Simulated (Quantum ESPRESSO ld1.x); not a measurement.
Q: These are the eigenvalues of the occupied orbitals of an atom or ion with whole-number occupations (eV). Method: scalar-relativistic Kohn-Sham, LDA (Slater exchange, Perdew-Wang correlation), spin-polarised, spherical densities, point nucleus; computed with ld1.x of Quantum ESPRESSO 7.5.

| orbital | eigenvalue |
|---|---|
| 1s up | -159069 |
| 1s down | -159065 |
| 2s up | -34941.5 |
| 2s down | -34939.0 |
| 2p up | -28586.9 |
| 2p down | -28583.7 |
| 3s up | -12415.3 |
| 3s down | -12411.8 |
| 3p up | -10670.8 |
| 3p down | -10666.9 |
| 3d up | -9494.05 |
| 3d down | -9490.47 |
| 4s up | -6112.36 |
| 4s down | -6097.02 |
| 4p up | -5459.95 |

Which element is it, and in what charge state? The configuration may be excited. Open shells, if any, are filled with parallel spins first.

A: Z = 103, lawrencium, charge +71: Lr71+ in [Ar] 3d10 4s2 4p2. The list shows which subshells hold electrons but not how many an open one holds; the 1s level, -5845.7 hartree, gives Z - s = 108.1 by -(Z - s)^2/2, which with screening and relativity narrows Z to a few neighbours, and the depths of the outer levels then fix element, charge and occupations together.

Run time: the calculation behind this needed 1.7 s of wall time on one thread (processor not recorded).
